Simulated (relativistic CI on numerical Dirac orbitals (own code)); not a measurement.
# Radial parameters of Rn67+

Method of calculation: Dirac-Coulomb-Breit CI, separate exchange-only KLI orbitals for each configuration, model QED (radiative potential, 1s self-energy scaled to tabulated hydrogen-like ionisation energies), unscaled Slater integrals (own radial code, finite nucleus).

Slater integrals F^k, G^k are unscaled and averaged over j, outside the closed core [Ne]; ζ comes from projecting the Hamiltonian with its Breit term on Σ l·s of the shell.

- 3s2 3p6 3d: ζ(3d) = 502260 cm⁻¹; <r>(3d) = 0.1374, <r^2>(3d) = 0.0218 (bohr units).
- 3s2 3p5 3d2: ζ(3p) = 3.8343e+06, F^2(3d,3d) = 746020, F^4(3d,3d) = 482770, F^2(3p,3d) = 639940, G^1(3p,3d) = 669600, G^3(3p,3d) = 449920, ζ(3d) = 499130 cm⁻¹; <r>(3p) = 0.1532, <r^2>(3p) = 0.02732, <r>(3d) = 0.1375, <r^2>(3d) = 0.02184 (bohr units).
- 3s 3p6 3d2: F^2(3d,3d) = 745740, F^4(3d,3d) = 482590, G^2(3s,3d) = 529040, ζ(3d) = 500960 cm⁻¹; <r>(3s) = 0.1537, <r^2>(3s) = 0.02711, <r>(3d) = 0.1375, <r^2>(3d) = 0.02185 (bohr units).

Question: Give the Racah parameters of the d shell in 3s2 3p5 3d2.

Answer: B = F²/49 − 5F⁴/441 = 9751 cm⁻¹ and C = 35F⁴/441 = 38315 cm⁻¹.

Averages of the first 10 configurations, taken without configuration mixing, which lowers the lowest level and can move excited configurations by several eV; other configurations of the list can lie among them:

| Configuration | Parity | States | Average energy above the lowest level (eV) |
| --- | --- | --- | --- |
| 3s2 3p6 3d | even | 10 | 94.3 |
| 3s2 3p5 3d2 | odd | 270 | 755.0 |
| 3s 3p6 3d2 | even | 90 | 1512.2 |
| 3s2 3p6 4s | even | 2 | 3039.0 |
| 3s2 3p6 4p | odd | 6 | 3331.2 |
| 3s2 3p6 4d | even | 10 | 3601.9 |
| 3s2 3p5 3d 4s | odd | 120 | 3686.9 |
| 3s2 3p6 4f | odd | 14 | 3764.3 |
| 3s2 3p5 3d 4p | even | 360 | 3979.5 |
| 3p6 3d3 | even | 120 | 2944.4 |

Run time: the run behind this took 0.48 s on one thread of Intel Xeon Platinum 8488C (Sapphire Rapids). The host was shared with other jobs, which can slow a run.
